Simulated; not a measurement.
C$_{5}$H$_{13}$O$_{3}$Si, charge +1, singlet, at a GFN2-xTB geometry of the parent state (a state made from the parent by changing its charge); SVWN5/STO-3G run with an electronic-structure code.

The input:
Input:
```yaml
crystal:
  periodic: [false, false, false]
  atoms:
    - {symbol: C, position_ang: [2.92237817, 0.77398995, 1.61569906]}
    - {symbol: C, position_ang: [1.75021911, 0.94838033, 0.65023677]}
    - {symbol: O, position_ang: [1.03712370, -0.22570211, 0.53698829]}
    - {symbol: Si, position_ang: [0.10784609, -0.47823080, -0.86526091]}
    - {symbol: C, position_ang: [-0.21174944, -2.35403377, -0.65381762]}
    - {symbol: O, position_ang: [0.68187867, 0.05422460, -2.18509740]}
    - {symbol: O, position_ang: [-1.37181797, 0.26404594, -0.50486121]}
    - {symbol: C, position_ang: [-1.99080766, 0.14018962, 0.72199188]}
    - {symbol: C, position_ang: [-2.95457950, 1.30613660, 0.94841538]}
    - {symbol: H, position_ang: [3.48112462, 1.70438206, 1.70950690]}
    - {symbol: H, position_ang: [2.55665386, 0.47649589, 2.59704553]}
    - {symbol: H, position_ang: [3.58342059, -0.00557516, 1.24481265]}
    - {symbol: H, position_ang: [2.12242612, 1.25824295, -0.33576570]}
    - {symbol: H, position_ang: [1.09364176, 1.75928563, 1.01732655]}
    - {symbol: H, position_ang: [0.61168567, -2.93635489, -1.05632001]}
    - {symbol: H, position_ang: [-0.35797720, -2.65468096, 0.38066677]}
    - {symbol: H, position_ang: [-1.10448079, -2.62679921, -1.21217603]}
    - {symbol: H, position_ang: [-2.55752204, -0.80827856, 0.77143532]}
    - {symbol: H, position_ang: [-1.24877414, 0.12061528, 1.53558720]}
    - {symbol: H, position_ang: [-3.69939736, 1.32640823, 0.15577847]}
    - {symbol: H, position_ang: [-3.45596206, 1.20866755, 1.91146958]}
    - {symbol: H, position_ang: [-2.40492344, 2.24429829, 0.92289512]}
basis:
  gaussian:
    orbitals: STO-3G
hamiltonian:
  xc: {name: SVWN5}
total_charge: 1
```

It wrote (shortened):

```
Functional definition: SVWN5
863 factors; integrals over basis functions are off by at most 3.6e-5 eV
mean field evaluation 1: about -19028.2990 eV, gradient 5.2e1 eV
mean field evaluation 2: about -18776.1331 eV, gradient 2.1e2 eV
mean field evaluation 4: about -19011.8200 eV, gradient 8.7e1 eV
mean field evaluation 8: about -19039.9085 eV, gradient 1.1e0 eV
mean field evaluation 16: about -19039.7347 eV, gradient 5.9e-3 eV
mean field evaluation 32: about -19038.7417 eV, gradient 1.5e1 eV
mean field evaluation 64: about -19036.6508 eV, gradient 1.3e1 eV
mean field evaluation 96: about -19039.6595 eV, gradient 3.9e0 eV
mean field evaluation 128: about -19039.5473 eV, gradient 2.5e0 eV
mean field evaluation 160: about -19039.6965 eV, gradient 2.0e-1 eV
mean field -19039.87767597 eV, -699.7025988993 hartree, gradient 2.6e-6 eV, S^2 0.000000; 14 other end points of the search recorded, 0 dependent functions left out
reference -19039.87771153 eV, -699.7026002061 hartree; 40, 40 occupied and 22, 22 virtual orbitals, 863 factors
Total energy: -19039.87771153 eV, -699.7026002061 hartree
```
